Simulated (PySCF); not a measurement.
PySCF input file for C₂H₈FNSi, SMILES C[C@@H](N)[SiH2]F, M06-2X/def2-TZVP. Coordinates come from a PBE0-D3(BJ)/def2-SVP optimisation. The structure was generated by enumeration; whether it is a known compound was not checked. Other conformers were not sampled.

```python
import numpy as np
from pyscf import gto, scf, dft, lo
from pyscf.data import radii
from pyscf.prop.polarizability import rks as pol

mol = gto.M(
    atom='''
    C     1.48182859    1.22729315    0.81753849
    C     0.88669859    0.02740998    0.09086078
    N     0.81065303   -1.11824797    0.98465378
    Si   -0.87288111    0.41019812   -0.45505532
    F    -1.51710977   -0.98438618   -1.01309478
    H     0.89893336    1.46654523    1.72078660
    H     2.51517220    1.01491386    1.14092817
    H     1.52100431    2.12044700    0.17403875
    H     1.49253085   -0.15185706   -0.82682627
    H     0.43123231   -1.93014996    0.50160416
    H     1.73719389   -1.37955454    1.32023072
    H    -1.70764702    0.87597450    0.68682305
    H    -0.89983079    1.39989999   -1.57192969
    ''',
    basis='def2-TZVP',
    charge=0,
    spin=0,
    max_memory=1600,
    verbose=4,
)
mf = dft.RKS(mol, xc='m06-2x').density_fit(auxbasis='def2-universal-jkfit')
mf.grids.level = 4
mf.conv_tol = 1e-10
mf.max_cycle = 100
mf.kernel()
mf.analyze()

# [left out here: the lines that compute and print the populations, bond orders, multipoles, ESP charges and polarizability]
```

Output:

```
PySCF version 2.14.0

[INPUT] verbose = 4
[INPUT] num. atoms = 13
[INPUT] num. electrons = 50
[INPUT] charge = 0
[INPUT] spin (= nelec alpha-beta = 2S) = 0
[INPUT] symmetry False subgroup None
[INPUT] Mole.unit = angstrom
[INPUT] Symbol           X                Y                Z      unit          X                Y                Z       unit  Magmom
[INPUT]  1 C      1.481828590000   1.227293150000   0.817538490000 AA    2.800250198650   2.319247928055   1.544923842390 Bohr   0.0
[INPUT]  2 C      0.886698590000   0.027409980000   0.090860780000 AA    1.675617490138   0.051797355280   0.171701989664 Bohr   0.0
[INPUT]  3 N      0.810653030000  -1.118247970000   0.984653780000 AA    1.531912208749  -2.113182402651   1.860725971718 Bohr   0.0
[INPUT]  4 Si    -0.872881110000   0.410198120000  -0.455055320000 AA   -1.649506237206   0.775162103611  -0.859929926326 Bohr   0.0
[INPUT]  5 F     -1.517109770000  -0.984386180000  -1.013094780000 AA   -2.866921966202  -1.860220281007  -1.914471672426 Bohr   0.0
[INPUT]  6 H      0.898933360000   1.466545230000   1.720786600000 AA    1.698737854635   2.771368833987   3.251815392821 Bohr   0.0
[INPUT]  7 H      2.515172200000   1.014913860000   1.140928170000 AA    4.752986614120   1.917909235425   2.156041769101 Bohr   0.0
[INPUT]  8 H      1.521004310000   2.120447000000   0.174038750000 AA    2.874281580183   4.007064091656   0.328885572562 Bohr   0.0
[INPUT]  9 H      1.492530850000  -0.151857060000  -0.826826270000 AA    2.820474538964  -0.286968253482  -1.562475202896 Bohr   0.0
[INPUT] 10 H      0.431232310000  -1.930149960000   0.501604160000 AA    0.814910961964  -3.647454803740   0.947894485343 Bohr   0.0
[INPUT] 11 H      1.737193890000  -1.379554540000   1.320230720000 AA    3.282820677368  -2.606980254500   2.494874482037 Bohr   0.0
[INPUT] 12 H     -1.707647020000   0.875974500000   0.686823050000 AA   -3.226985185230   1.655351897103   1.297907460538 Bohr   0.0
[...]
MO #176 energy= 4.36113250980425   occ= 0
MO #177 energy= 4.41338760241053   occ= 0
MO #178 energy= 4.4923913499101    occ= 0
MO #179 energy= 4.63466353681658   occ= 0
MO #180 energy= 4.74000654126864   occ= 0
MO #181 energy= 4.79997861982323   occ= 0
MO #182 energy= 4.83714001373149   occ= 0
MO #183 energy= 4.88391420869205   occ= 0
MO #184 energy= 5.05635519390645   occ= 0
MO #185 energy= 5.08684205864723   occ= 0
MO #186 energy= 5.17170243983986   occ= 0
MO #187 energy= 5.23882887480881   occ= 0
MO #188 energy= 5.50010903963694   occ= 0
MO #189 energy= 5.73710048371159   occ= 0
MO #190 energy= 6.26843703785074   occ= 0
MO #191 energy= 6.34976448952112   occ= 0
MO #192 energy= 6.54932562795292   occ= 0
MO #193 energy= 6.93006670569422   occ= 0
MO #194 energy= 6.93061315274038   occ= 0
MO #195 energy= 6.94131597826449   occ= 0
MO #196 energy= 6.94590635171378   occ= 0
MO #197 energy= 6.96368766968772   occ= 0
MO #198 energy= 6.99275869533754   occ= 0
MO #199 energy= 7.22919752909009   occ= 0
MO #200 energy= 8.35119399932684   occ= 0
MO #201 energy= 8.36041882103385   occ= 0
MO #202 energy= 8.58066693201134   occ= 0
MO #203 energy= 8.60339076480919   occ= 0
MO #204 energy= 8.7595051431907    occ= 0
MO #205 energy= 11.4574882156562   occ= 0
MO #206 energy= 22.4045192167359   occ= 0
MO #207 energy= 22.5125378032744   occ= 0
MO #208 energy= 32.0599933694351   occ= 0
MO #209 energy= 57.1148597543001   occ= 0
 ** Mulliken pop on meta-lowdin orthogonal AOs  **
 ** Mulliken pop  **
pop of  0 C 1s            1.99995
pop of  0 C 2s            1.02701
pop of  0 C 3s            0.00178
pop of  0 C 4s            0.00102
pop of  0 C 5s            0.00003
pop of  0 C 2px           1.11411
pop of  0 C 2py           1.06298
pop of  0 C 2pz           1.10532
pop of  0 C 3px           0.00174
pop of  0 C 3py           0.00280
pop of  0 C 3pz           0.00207
pop of  0 C 4px           0.00058
pop of  0 C 4py           0.00031
pop of  0 C 4pz           0.00026
pop of  0 C 3dxy          0.00047
pop of  0 C 3dyz          0.00142
pop of  0 C 3dz^2         0.00049
pop of  0 C 3dxz          0.00108
pop of  0 C 3dx2-y2       0.00093
pop of  0 C 4dxy          0.00010
pop of  0 C 4dyz          0.00021
pop of  0 C 4dz^2         0.00019
pop of  0 C 4dxz          0.00020
pop of  0 C 4dx2-y2       0.00035
pop of  0 C 4f-3          0.00010
pop of  0 C 4f-2          0.00026
pop of  0 C 4f-1          0.00015
pop of  0 C 4f+0          0.00014
pop of  0 C 4f+1          0.00029
pop of  0 C 4f+2          0.00072
pop of  0 C 4f+3          0.00018
pop of  1 C 1s            1.99995
pop of  1 C 2s            1.02091
pop of  1 C 3s            0.00147
pop of  1 C 4s            0.00229
pop of  1 C 5s            0.00023
pop of  1 C 2px           1.19713
pop of  1 C 2py           0.94933
pop of  1 C 2pz           1.02610
pop of  1 C 3px           0.00169
pop of  1 C 3py           0.00242
pop of  1 C 3pz           0.00246
pop of  1 C 4px           0.00143
pop of  1 C 4py           0.00024
pop of  1 C 4pz           0.00056
pop of  1 C 3dxy          0.00172
pop of  1 C 3dyz          0.00169
pop of  1 C 3dz^2         0.00244
pop of  1 C 3dxz          0.00131
pop of  1 C 3dx2-y2       0.00182
pop of  1 C 4dxy          0.00041
pop of  1 C 4dyz          0.00025
pop of  1 C 4dz^2         0.00021
pop of  1 C 4dxz          0.00036
pop of  1 C 4dx2-y2       0.00018
pop of  1 C 4f-3          0.00012
pop of  1 C 4f-2          0.00025
pop of  1 C 4f-1          0.00010
pop of  1 C 4f+0          0.00009
pop of  1 C 4f+1          0.00040
pop of  1 C 4f+2          0.00064
pop of  1 C 4f+3          0.00013
pop of  2 N 1s            1.99996
pop of  2 N 2s            1.34660
pop of  2 N 3s            0.00515
pop of  2 N 4s            0.00066
pop of  2 N 5s            0.00004
pop of  2 N 2px           1.40344
pop of  2 N 2py           1.19579
pop of  2 N 2pz           1.52443
pop of  2 N 3px           0.00996
pop of  2 N 3py           0.00265
pop of  2 N 3pz           0.01830
pop of  2 N 4px           0.00093
pop of  2 N 4py           0.00043
pop of  2 N 4pz           0.00109
pop of  2 N 3dxy          0.00071
pop of  2 N 3dyz          0.00270
pop of  2 N 3dz^2         0.00158
pop of  2 N 3dxz          0.00181
pop of  2 N 3dx2-y2       0.00148
pop of  2 N 4dxy          0.00015
pop of  2 N 4dyz          0.00010
pop of  2 N 4dz^2         0.00006
pop of  2 N 4dxz          0.00011
pop of  2 N 4dx2-y2       0.00013
pop of  2 N 4f-3          0.00008
pop of  2 N 4f-2          0.00031
pop of  2 N 4f-1          0.00006
pop of  2 N 4f+0          0.00014
pop of  2 N 4f+1          0.00015
pop of  2 N 4f+2          0.00048
pop of  2 N 4f+3          0.00018
pop of  3 Si 1s           1.99999
pop of  3 Si 2s           1.99968
pop of  3 Si 3s           0.99535
pop of  3 Si 4s           0.00548
pop of  3 Si 5s           0.00031
pop of  3 Si 2px          1.99993
pop of  3 Si 2py          1.99993
pop of  3 Si 2pz          1.99994
pop of  3 Si 3px          0.65694
pop of  3 Si 3py          0.50222
pop of  3 Si 3pz          0.75989
pop of  3 Si 4px          0.01081
pop of  3 Si 4py          0.01101
pop of  3 Si 4pz          0.01242
pop of  3 Si 5px          0.00113
pop of  3 Si 5py          0.00147
pop of  3 Si 5pz          0.00067
pop of  3 Si 6px          0.00006
pop of  3 Si 6py          0.00007
pop of  3 Si 6pz          0.00004
pop of  3 Si 3dxy         0.00669
pop of  3 Si 3dyz         0.01489
pop of  3 Si 3dz^2        0.00674
pop of  3 Si 3dxz         0.00690
pop of  3 Si 3dx2-y2      0.01141
pop of  3 Si 4dxy         0.00263
pop of  3 Si 4dyz         0.00344
pop of  3 Si 4dz^2        0.00116
pop of  3 Si 4dxz         0.00247
pop of  3 Si 4dx2-y2      0.00219
pop of  3 Si 4f-3         0.00072
pop of  3 Si 4f-2         0.00067
pop of  3 Si 4f-1         0.00103
pop of  3 Si 4f+0         0.00027
pop of  3 Si 4f+1         0.00036
pop of  3 Si 4f+2         0.00114
pop of  3 Si 4f+3         0.00049
pop of  4 F 1s            1.99999
pop of  4 F 2s            1.84360
pop of  4 F 3s            0.00163
pop of  4 F 4s            0.00039
pop of  4 F 5s            0.00004
pop of  4 F 2px           1.91589
pop of  4 F 2py           1.82624
pop of  4 F 2pz           1.92255
pop of  4 F 3px           0.00256
pop of  4 F 3py           0.00127
pop of  4 F 3pz           0.00285
pop of  4 F 4px           0.00052
pop of  4 F 4py           0.00118
pop of  4 F 4pz           0.00049
pop of  4 F 3dxy          0.00215
pop of  4 F 3dyz          0.00189
pop of  4 F 3dz^2         0.00102
pop of  4 F 3dxz          0.00062
pop of  4 F 3dx2-y2       0.00200
pop of  4 F 4dxy          0.00034
pop of  4 F 4dyz          0.00029
pop of  4 F 4dz^2         0.00017
pop of  4 F 4dxz          0.00010
pop of  4 F 4dx2-y2       0.00031
pop of  4 F 4f-3          0.00005
pop of  4 F 4f-2          0.00005
pop of  4 F 4f-1          0.00004
pop of  4 F 4f+0          0.00003
pop of  4 F 4f+1          0.00001
pop of  4 F 4f+2          0.00004
pop of  4 F 4f+3          0.00007
pop of  5 H 1s            0.87977
pop of  5 H 2s            0.00432
pop of  5 H 3s            0.00247
pop of  5 H 2px           0.00018
pop of  5 H 2py           0.00006
pop of  5 H 2pz           0.00055
pop of  6 H 1s            0.88610
pop of  6 H 2s            0.00358
pop of  6 H 3s            0.00232
pop of  6 H 2px           0.00058
pop of  6 H 2py           0.00005
pop of  6 H 2pz           0.00009
pop of  7 H 1s            0.88414
pop of  7 H 2s            0.00363
pop of  7 H 3s            0.00226
pop of  7 H 2px           0.00004
pop of  7 H 2py           0.00056
pop of  7 H 2pz           0.00020
pop of  8 H 1s            0.90676
pop of  8 H 2s            0.00387
pop of  8 H 3s            0.00247
pop of  8 H 2px           0.00037
pop of  8 H 2py           0.00034
pop of  8 H 2pz           0.00048
pop of  9 H 1s            0.76734
pop of  9 H 2s            0.00539
pop of  9 H 3s            0.00358
pop of  9 H 2px           0.00101
pop of  9 H 2py           0.00064
pop of  9 H 2pz           0.00104
pop of  10 H 1s           0.77483
pop of  10 H 2s           0.00496
pop of  10 H 3s           0.00354
pop of  10 H 2px          0.00086
pop of  10 H 2py          0.00027
pop of  10 H 2pz          0.00144
pop of  11 H 1s           1.10366
pop of  11 H 2s           0.00368
pop of  11 H 3s           0.00081
pop of  11 H 2px          0.00167
pop of  11 H 2py          0.00044
pop of  11 H 2pz          0.00304
pop of  12 H 1s           1.11282
pop of  12 H 2s           0.00350
pop of  12 H 3s           0.00098
pop of  12 H 2px          0.00007
pop of  12 H 2py          0.00200
pop of  12 H 2pz          0.00305
 [note: PySCF takes these on meta-Lowdin orbitals]
 ** Mulliken atomic charges  **
charge of    0C =     -0.32724
charge of    1C =     -0.21833
charge of    2N =     -0.51969
charge of    3Si =      0.97945
charge of    4F =     -0.52841
charge of    5H =      0.11266
charge of    6H =      0.10728
charge of    7H =      0.10917
charge of    8H =      0.08572
charge of    9H =      0.22100
charge of   10H =      0.21411
charge of   11H =     -0.11330
charge of   12H =     -0.12242
Dipole moment(X, Y, Z, Debye):  1.98844,  0.67370, -0.12174
Mulliken charges [-0.4615 -0.1439 -0.5632  0.5512 -0.3662  0.1616  0.1412  0.1451  0.1298
  0.2488  0.2279 -0.0303 -0.0405] spin [0. 0. 0. 0. 0. 0. 0. 0. 0. 0. 0. 0. 0.]
lowdin charges [-0.3172 -0.4856 -0.1572  0.2533 -0.0416  0.1286  0.1221  0.1274  0.137
  0.1578  0.1519 -0.0354 -0.0412] spin [0. 0. 0. 0. 0. 0. 0. 0. 0. 0. 0. 0. 0.]
meta_lowdin charges [-0.3272 -0.2183 -0.5197  0.9795 -0.5284  0.1127  0.1073  0.1092  0.0857
  0.221   0.2141 -0.1133 -0.1224] spin [0. 0. 0. 0. 0. 0. 0. 0. 0. 0. 0. 0. 0.]
IAO charges [-0.4088 -0.2934 -0.5948  1.1405 -0.5602  0.1422  0.1357  0.1376  0.1111
  0.2531  0.2456 -0.1493 -0.1594] spin [0. 0. 0. 0. 0. 0. 0. 0. 0. 0. 0. 0. 0.]
bond order C1-C2: Mayer 0.943, Wiberg (Lowdin) 1.277
bond order C1-N3: Mayer -0.004, Wiberg (Lowdin) 0.132
bond order C2-N3: Mayer 0.908, Wiberg (Lowdin) 1.424
bond order C1-Si4: Mayer 0.028, Wiberg (Lowdin) 0.174
bond order C2-Si4: Mayer 0.973, Wiberg (Lowdin) 1.055
bond order N3-Si4: Mayer 0.037, Wiberg (Lowdin) 0.167
bond order Si4-F5: Mayer 1.001, Wiberg (Lowdin) 1.647
bond order C1-H6: Mayer 0.961, Wiberg (Lowdin) 0.898
bond order C1-H7: Mayer 0.965, Wiberg (Lowdin) 0.897
bond order C1-H8: Mayer 0.969, Wiberg (Lowdin) 0.898
bond order C2-H9: Mayer 0.941, Wiberg (Lowdin) 0.816
bond order N3-H10: Mayer 0.918, Wiberg (Lowdin) 0.944
bond order N3-H11: Mayer 0.922, Wiberg (Lowdin) 0.944
bond order Si4-H12: Mayer 0.951, Wiberg (Lowdin) 0.936
bond order Si4-H13: Mayer 0.953, Wiberg (Lowdin) 0.937
dipole / D [ 1.9884  0.6737 -0.1217] traceless quadrupole (Buckingham) / D A [[ 1.7046 -4.4506 -0.1724]
 [-4.4506  2.487  -0.9129]
 [-0.1724 -0.9129 -4.1916]]
ESP charges [-0.5651  0.2413 -0.9072  0.4602 -0.2802  0.1677  0.1687  0.1361  0.0214
  0.3475  0.359  -0.0581 -0.0914]
Isotropic polarizability 57.1332780661
Polarizability anisotropy 3.82924826187
 [note: both in bohr^3. PySCF forms this anisotropy from the diagonal elements alone, so it depends on the axes; the off-diagonal elements here (xy -0.45, xz 4.39, yz -2.20) make the true anisotropy much larger]
```

The calculation finished and met its thresholds.

Cost: around 4 core-minutes (rough).
